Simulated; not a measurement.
All-electron atom: La34+ in [Ne] 3s1 3p6 3d6 (not the ground configuration).

Calculated with a radial shooting solver on a logarithmic mesh with Libxc functionals: scalar-relativistic Kohn-Sham, r2SCAN, spin-polarised, spherical densities, finite nucleus; open shells are filled with parallel spins first (spin-orbit coupling, left out, can overturn this in heavy ions); meta-GGA in the generalised Kohn-Sham scheme; Fermi nuclear charge, rms radius 4.855 fm.

Energy parts (hartree):
total: -7676.2299
kinetic: 8156.5374
electron-nucleus: -17176.1036
Hartree: 1493.2556
exchange-correlation: -149.9193

Orbitals (lengths in bohr, moments of r in powers of bohr):
| orbital | occ. | eigenvalue (hartree) | <r> |
|---|---|---|---|
| 1s up | 1 | -1484.984 | 0.02507 |
| 1s down | 1 | -1484.894 | 0.02507 |
| 2s up | 1 | -284.7271 | 0.1069 |
| 2s down | 1 | -283.9739 | 0.1067 |
| 2p up | 3 | -261.2824 | 0.09371 |
| 2p down | 3 | -260.6951 | 0.09353 |
| 3s up | 1 | -99.21207 | 0.2705 |
| 3s down | 0 | -98.20749 | 0.2716 |
| 3p up | 3 | -91.71733 | 0.2654 |
| 3p down | 3 | -90.68879 | 0.2667 |
| 3d up | 5 | -81.95017 | 0.2381 |
| 3d down | 1 | -80.78492 | 0.2392 |
| 4s up | 0 | -48.53257 | 0.5312 |
| 4s down | 0 | -48.17641 | 0.5348 |
| 4p up | 0 | -45.60609 | 0.5374 |
| 4p down | 0 | -45.26321 | 0.5413 |

The highest occupied level is 3d down at -2198.3 eV. The configuration is held as typed, so some empty levels lie below it. Spin moment in Bohr magnetons: 5. The density falls to 0.001 e/bohr^3 at r = 0.83 bohr. Summed over all electrons, <r^2> = 1.062 bohr^2, which gives a Langevin (diamagnetic) susceptibility term of -0.841 x 10^-6 cm^3/mol. The electron density at the nucleus is 3.597e+05 e/bohr^3 (large components only). The spin density at the nucleus is 4362 e/bohr^3 (1s 27, 2s -62, 3s 4397).

The calculation behind this took 0.18 s of wall time on one thread (processor not recorded).
